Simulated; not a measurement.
The numbers below are computed, except where a source is named.
All-electron atom: Bk4+ in [Hg] 5f7 6p5 7s1 (not the ground configuration).

Code: a radial shooting solver on a logarithmic mesh with Libxc functionals. Model: non-relativistic Kohn-Sham, r2SCAN, spin-unpolarised, spherical densities, point nucleus; meta-GGA in the generalised Kohn-Sham scheme; relativity is left out, which matters for an element this heavy.

Energy parts (hartree):
total: -29100.3055
kinetic: 29094.8400
electron-nucleus: -68868.6768
Hartree: 11146.9300
exchange-correlation: -473.3987

Orbitals (lengths in bohr, moments of r in powers of bohr; r(90%) holds 90 % of the orbital's charge):
orbital  occ.  eigenvalue (hartree)       <r^4>  r(90%)      <r>
1s          2             -4126.608   2.651e-07  0.0277  0.01559
2s          2             -726.2638  0.00004111  0.0996  0.06509
2p          6             -703.7449  0.00002542  0.0884  0.05486
3s          2             -188.0220    0.001299   0.235   0.1613
3p          6             -176.9079    0.001122   0.227   0.1528
3d         10             -156.1690   0.0007086   0.203   0.1322
4s          2             -50.37738     0.02398   0.484   0.3404
4p          6             -45.11940     0.02442   0.487   0.3391
4d         10             -35.30838     0.02472   0.490   0.3335
4f         14             -21.68677     0.02339   0.485   0.3166
5s          2             -12.52703      0.3992   0.974   0.6931
5p          6             -10.40709      0.4731    1.02   0.7185
5d         10              -6.65786      0.7263    1.14   0.7857
6s          2              -3.06449       8.621    2.10    1.496
6p          5              -2.42141       12.59    2.31    1.634
5f          7              -2.25656       2.746    1.58    1.028
7s          1              -1.11832       165.2    4.39    3.171

The highest occupied level is 7s at -30.431 eV. Summed over all electrons, <r^2> = 55.54 bohr^2, which gives a Langevin (diamagnetic) susceptibility term of -44 x 10^-6 cm^3/mol. The density falls to 0.001 e/bohr^3 at r = 4.18 bohr. The electron density at the nucleus is 6.599e+05 e/bohr^3.

Timing: the run behind this took 0.15 s of wall time on one thread (processor not recorded).
